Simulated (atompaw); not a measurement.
# Pu (Z = 94): PAW (atompaw) pseudisation with LDA (PW92), scalar-relativistic reference atom.

atompaw 4.2.0.5 was run on this input:

```
Pu 94
LDA-PW scalarrelativistic loggrid 2001 logderivrange -6 5 276
7 7 6 5 0 0
7 0 1.5
7 1 0
6 2 0.5
5 3 6
0 0 0
c
c
c
c
c
v
v
c
c
c
c
v
v
c
c
c
v
c
v
3
3.00 2.70 2.60 2.55
n
n
y
0.45
n
y
1.7
n
custom rrkj gramschmidtortho sinc
bessel
2.20
2.65
2.70
3.00
3.00
3.00
3.00
3.00
PWSCFOUT
UPFDX 0.0125d0 UPFXMIN -7.d0 UPFZMESH 94.d0
END
```

Command:

```bash
atompaw < Pu.input > Pu.log
```

Resulting log (summary file):

```
Completed calculations for Pu (AE)

 Exchange-correlation type: LDA, Perdew-Wang correlation

 Radial integration grid is logarithmic
 r0 =   7.3908065E-05 h =   6.9473581E-03   n =      2001 rmax =   8.0000000E+01

 Scalar relativistic calculation

 AEatom converged in  47 iterations
   nz     =  94.00
   delta  =       5.848211196435E-14

 All Electron Orbital energies:
  n  l      occupancy      energy
  1  0      2.0000000E+00 -8.9903511E+03
  2  0      2.0000000E+00 -1.6948314E+03
  3  0      2.0000000E+00 -4.3075372E+02
  4  0      2.0000000E+00 -1.1097799E+02
  5  0      2.0000000E+00 -2.4788801E+01
  6  0      2.0000000E+00 -3.5984947E+00
  7  0      1.5000000E+00 -2.8974830E-01
  2  1      6.0000000E+00 -1.3964544E+03
  3  1      6.0000000E+00 -3.4843402E+02
  4  1      6.0000000E+00 -8.4127728E+01
  5  1      6.0000000E+00 -1.6370291E+01
  6  1      6.0000000E+00 -1.6360969E+00
  7  1      0.0000000E+00 -7.4605220E-02
  3  2      1.0000000E+01 -2.7960857E+02
  4  2      1.0000000E+01 -5.8017823E+01
  5  2      1.0000000E+01 -7.7723825E+00
  6  2      5.0000000E-01 -9.9277364E-02
  4  3      1.4000000E+01 -3.0618358E+01
  5  3      6.0000000E+00 -1.3656406E-01

 Total energy
   Total                    :   -59112.80593400964426

 ---
 Completed calculations for Pu (SC)

 Exchange-correlation type: LDA, Perdew-Wang correlation

 Radial integration grid is logarithmic
 r0 =   7.3908065E-05 h =   6.9473581E-03   n =      2001 rmax =   8.0000000E+01

 Scalar relativistic calculation

 SCatom converged in   4 iterations
   nz     =  94.00
   delta  =       3.274677651834E-14

 Valence Electron Orbital energies:
  n  l      occupancy      energy
   6  0      2.0000000E+00 -3.5984947E+00
   7  0      1.5000000E+00 -2.8974831E-01
   6  1      6.0000000E+00 -1.6360969E+00
   7  1      0.0000000E+00 -7.4605220E-02
   6  2      5.0000000E-01 -9.9277364E-02
   5  3      6.0000000E+00 -1.3656407E-01

 Total energy
   Total                    :   -59112.80593405086984
   Valence                  :    -1070.50354096819092

 PAW parameters:
       lmax =            3
         rc =    3.0127401460094938
        irc =         1529
   rc_shape =    2.7145791888974058
    rc_vloc =    2.6037472023022468
    rc_core =    2.5500398003821987
   Vloc: truncated form - Vps(r)=A.sin(qr)/r for r<rc
   Projector type: RRKJ pseudization + Gram-Schmidt ortho.
   Sinc^2 compensation charge shape zeroed at   2.7146E+00

 Number of basis functions     8
 No.   n  nodes  l      Energy         Cp coeff         Occ
  1    6    5    0   -0.3598495E+01  0.1000000E+01  0.2000000E+01
  2    7    6    0   -0.2897483E+00  0.1262585E+01  0.1500000E+01
  3    6    4    1   -0.1636097E+01  0.1000000E+01  0.6000000E+01
  4    7    5    1   -0.7460522E-01  0.6093829E+00  0.0000000E+00
  5    6    3    2   -0.9927736E-01  0.1000000E+01  0.5000000E+00
  6  999    4    2    0.4500000E+00 -0.1497003E-01  0.0000000E+00
  7    5    1    3   -0.1365641E+00  0.1000000E+01  0.6000000E+01
  8  999    2    3    0.1700000E+01  0.1554933E+00  0.0000000E+00

 Eigenvalues of overlap operator (in the basis of projectors):
    1        5.43625529E-02
    2        7.85962466E-02
    3        1.83747685E-01
    4        1.95492614E+00
    5        5.55719876E+00
    6        1.04942621E+01
    7        1.36915765E+01
    8        2.46687132E+02

 Orbital leakage outside PAW augmentation regions
   orb  is_core?  %out_of_sphere
   1 0    T           0.00
   2 0    T           0.00
   3 0    T           0.00
   4 0    T           0.00
   5 0    T           0.00
   6 0    F           0.39
   7 0    F          77.88
   2 1    T           0.00
   3 1    T           0.00
   4 1    T           0.00
   5 1    T           0.00
   6 1    F           4.00
   7 1    F          96.07
   3 2    T           0.00
   4 2    T           0.00
   5 2    T           0.00
   6 2    F          58.03
   4 3    T           0.00
   5 3    F           4.81

 Summary of PAW energies
   Total valence energy     :  -1070.50411790458747
   Smooth energy            :     28.88966204256888
   One center               :  -1099.39377994715642
   Smooth kinetic           :     23.93868847200534
   Vloc energy              :     13.27337589210186
   Smooth exch-corr         :    -12.51928330361733
   One-center xc            :   -940.32569967042411
```

The run took about 33 s on one core of a shared server CPU.
